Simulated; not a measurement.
`CC(N)([SiH3])S` + `BSC=C` → `BSC(=C)[SiH3]` + `CC(N)S`  (formal exchange of groups at the Si–C bond)

Computed with an electronic-structure code on PBE0-D4/def2-TZVP structures; ΔE is electronic, products minus reactants. CCSD(T)/CBS is the MP2 limit (def2-TZVPP, def2-QZVPP) plus CCSD(T) − MP2 in def2-TZVPP, frozen cores. DFT in def2-TZVPP. B3LYP here is the variant with VWN-RPA as its local correlation; programs differ in this. One conformer a species, not always the lowest.

```csv
level,ΔE (kcal/mol)
B3LYP-D4,-0.4
HF/CBS(def2),-2.6
```

Problem. What does CCSD(T)/CBS give? (Best estimate.)

Solution. The calculation gave: -0.9 kcal/mol. The listed levels differ from it by 0.5, -1.7 kcal/mol.

Largest T1 diagnostic among the species: 0.014.

In def2-TZVPP, CCSD(T) changes the Hartree–Fock value by +1.6 kcal/mol (the triples alone add +0.3 kcal/mol) and MP2 changes it by +1.9 kcal/mol.

CCSD(T)/CBS has its own doubt, a few kJ/mol and more with outer-core shells, so smaller differences from it don't rank the levels.

Wall times of runs on species here (9 to 14 atoms): PBE0-D4/def2-TZVPP single point (4 runs), 2.6 to 4.2 s each; CCSD(T)/def2-TZVPP single point (4 runs), 49 s to 13 min each. They ran on 2 to 4 threads of various AMD EPYC and Arm Neoverse processors. The hosts were shared, so the times are rough. The program was a development build.
